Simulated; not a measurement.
An input meant for GeHMe2(NCO) (C₃H₇GeNO) (charge 0, singlet; with a point charge).

```yaml
crystal:
  periodic: [false, false, false]
  atoms:
    - {symbol: Ge, position_ang: [0.041044, 0.058913, 0.683694]}
    - {symbol: H, position_ang: [0.061855, 0.069601, 2.234165]}
    - {symbol: C, position_ang: [1.842945, -0.086053, -0.071127]}
    - {symbol: H, position_ang: [2.449702, 0.795299, 0.217381]}
    - {symbol: H, position_ang: [1.789346, -0.135384, -1.176240]}
    - {symbol: H, position_ang: [2.342655, -1.000108, 0.303170]}
    - {symbol: C, position_ang: [-0.973377, 1.568190, -0.044761]}
    - {symbol: H, position_ang: [-2.009435, 1.557101, 0.344807]}
    - {symbol: H, position_ang: [-1.006730, 1.505704, -1.150007]}
    - {symbol: H, position_ang: [-0.494395, 2.524965, 0.243913]}
    - {symbol: N, position_ang: [-0.872963, -1.490057, 0.238564]}
    - {symbol: C, position_ang: [-1.344125, -2.279343, -0.551236]}
    - {symbol: O, position_ang: [-1.826510, -3.088837, -1.272334]}
basis:
  gaussian: {orbitals: cc-pVDZ, point_charges: [{charge: -1.00, position_ang: [5.516, -0.743, 0.716]}]}
magnetization: {spin_polarized: true, initial_magnetization: 8}
hamiltonian: {xc: {name: revPBE}, dispersion: d3bjatm, pseudopotentials: {relativity: none}}
scf: {lower_state_search: light}
```

```sh
$ dft run in.yaml --threads 2 --pin off --events-out ev --progress --plain --max-ram 32768MiB --backend cpu
```

It prints (some lines left out):

```
Functional definition: revPBE
1654 factors; their error is unknown
mean field evaluation 1: about -63232.7408 eV, gradient 5.1e1 eV
mean field evaluation 2: about -63133.2930 eV, gradient 1.1e2 eV
mean field evaluation 4: about -63239.5962 eV, gradient 3.1e1 eV
mean field evaluation 8: about -63246.8829 eV, gradient 4.1e0 eV
mean field evaluation 16: about -63246.9927 eV, gradient 2.9e-2 eV
mean field evaluation 32: about -63246.9928 eV, gradient 2.0e-5 eV
mean field evaluation 64: about -63246.8542 eV, gradient 1.5e0 eV
mean field evaluation 96: about -63246.6219 eV, gradient 1.6e0 eV
mean field -63246.99275428 eV, -2324.2841133683 hartree, gradient 2.0e-5 eV, S^2 20.008738; 8 other end points of the search recorded, 0 dependent functions left out
reference -63246.99280748 eV, -2324.2841153234 hartree; 40, 32 occupied and 92, 100 virtual orbitals, 1654 factors
Total energy: -63247.65099201 eV, -2324.3083031588 hartree
```

Something in this input is off. What?

The spin is set far too high (8 unpaired electrons typed, 0 in the singlet as meant). The calculation finished and met its thresholds. The result belongs to that input, not to the species as meant.

The calculation behind this (13 atoms in its input) took 14 s (wall time) on 2 threads of AMD EPYC 7R13. The host was shared with other jobs. The program was a development build.
